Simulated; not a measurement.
C2H10Ga2O2, singlet, at a GFN2-xTB geometry (such geometries of metal compounds can be far from the true shape); the program with B3LYP/STO-3G.

The program was given this input:
Input:
```yaml
crystal:
  periodic: [false, false, false]
  atoms:
    - {symbol: Ga, position_ang: [1.46863103, -0.22050833, -0.02915161]}
    - {symbol: Ga, position_ang: [-1.47521435, 0.24762211, -0.20045179]}
    - {symbol: O, position_ang: [0.18679890, 1.25815343, 0.01597266]}
    - {symbol: C, position_ang: [0.39562160, 2.65131065, 0.24110146]}
    - {symbol: H, position_ang: [1.28643318, 2.79084445, 0.86099687]}
    - {symbol: H, position_ang: [0.53579475, 3.17207691, -0.71027023]}
    - {symbol: H, position_ang: [-0.47383367, 3.07173943, 0.75544532]}
    - {symbol: H, position_ang: [2.13468002, -0.40761761, 1.35235989]}
    - {symbol: H, position_ang: [2.22618354, -0.25695071, -1.37333883]}
    - {symbol: O, position_ang: [-0.20113874, -1.23695377, -0.13607512]}
    - {symbol: C, position_ang: [-0.42807584, -2.64435011, -0.08262054]}
    - {symbol: H, position_ang: [-1.40030197, -2.83923091, 0.38003603]}
    - {symbol: H, position_ang: [-0.41924890, -3.06821007, -1.09069432]}
    - {symbol: H, position_ang: [0.35839099, -3.11828778, 0.51240136]}
    - {symbol: H, position_ang: [-2.31867001, 0.30000924, 1.09302453]}
    - {symbol: H, position_ang: [-2.04988469, 0.42359946, -1.62203708]}
basis:
  gaussian:
    orbitals: STO-3G
hamiltonian:
  xc: b3lyp
```

Output, abridged:

```
Functional definition: B3LYP
804 factors; integrals over basis functions are off by at most 5.5e-5 eV
mean field evaluation 1: about -108046.7655 eV, gradient 7.5e2 eV
mean field evaluation 2: about -109077.5275 eV, gradient 2.0e2 eV
mean field evaluation 4: about -109315.5057 eV, gradient 2.0e2 eV
mean field evaluation 8: about -109720.9574 eV, gradient 1.1e2 eV
mean field evaluation 16: about -109775.1438 eV, gradient 3.4e-2 eV
mean field -109775.13525539 eV, -4034.1618123766 hartree, gradient 1.5e-5 eV, S^2 0.000000; 0 other end points of the search recorded, 0 dependent functions left out
reference -109775.13550866 eV, -4034.1618216840 hartree; 50, 50 occupied and 16, 16 virtual orbitals, 804 factors
Total energy: -109775.13550866 eV, -4034.1618216840 hartree
```
